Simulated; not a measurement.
Problem. Excited configurations of the dubnium ion Db3+: one electron is placed in a higher orbital outside [Rn] 5f14 6d1. The ground configuration is [Rn] 5f14 6d2. Method: Dirac Kohn-Sham, PBEsol, spin-unpolarised, spherical densities, finite nucleus; open shells fill j = l - 1/2 first; Fermi nuclear charge, rms radius 5.96 fm (estimated from 0.836 A^(1/3) + 0.57 fm); computed with a radial shooting solver on a logarithmic mesh with Libxc functionals. Excitation = E - E(ground); binding = E(ion) - E, where the ion is the core of charge +4; n* = 4/sqrt(2 binding) in atomic units, and the quantum defect is n - n*.

| outer orbital | excitation (eV) | binding (eV) | n* | quantum defect | eigenvalue (eV) | <r> (bohr) |
|---|---|---|---|---|---|---|
| 6f5/2 | 19.273 | 14.179 | 3.918 | 2.082 | -11.830 | 4.201 |
| 7p1/2 | 6.711 | 26.740 | 2.853 | 4.147 | -23.279 | 2.990 |
| 7d3/2 | 17.580 | 15.872 | 3.703 | 3.297 | -13.862 | 4.606 |
| 7f5/2 | 24.125 | 9.326 | 4.831 | 2.169 | -8.087 | 7.408 |

Estimate the row for 7s1/2.

Solution. excitation (eV) 0.113; binding (eV) 33.339; n* 2.555; quantum defect 4.445; eigenvalue (eV) -29.284; <r> (bohr) 2.613. The Delta-SCF ionisation energy is 33.452 eV (NIST Atomic Spectra Database: 33 eV, theoretical). Self-interaction in the functional shifts the binding energies and quantum defects, so they are the method's values and not measured ones. Spin polarisation and multiplet splitting are left out, so open shells lie too high by an amount that depends on their filling.

Beside tabulated values, note that spin-unpolarised runs miss the spin-polarisation part of the exchange energy of open shells.

Time and hardware: 7 timed runs behind this took 0.22 to 0.25 s of wall time each (median 0.23 s), on one thread (processor not recorded).
